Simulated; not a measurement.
Consider the redistribution: `N[SiH2][SiH](N)F` + `BC(F)BC` → `B[C@@H](F)[Si@@H](N)F` + `CB[SiH2]N`.

Isolated molecules relaxed with PBE0-D4/def2-TZVP; ΔE leaves out vibrations. CBS: MP2 limit from def2 TZ/QZ plus the TZ coupled-cluster correction, frozen cores. One conformer a species, not always the lowest.

```csv
species,CCSD(T)/CBS(def2) energy (Eh)
`N[SiH2][SiH](N)F`,-791.69341
`BC(F)BC`,-229.66469
`B[C@@H](F)[Si@@H](N)F`,-609.90189
`CB[SiH2]N`,-411.44603
```

Question: Work out ΔE.

Answer: ΔE = (-609.90189) + (-411.44603) − (-791.69341) − (-229.66469) = 0.01018 Eh = +26.7 kJ/mol.

Largest T1 diagnostic among the species: 0.012.

Wall-clock times of runs on species here: PBE0-D4/def2-TZVP vibrational analysis (2 runs), 3.1 to 3.5 min each. They ran on 2 to 4 threads of Arm Neoverse V2 (where recorded). Some shared hosts; development build.
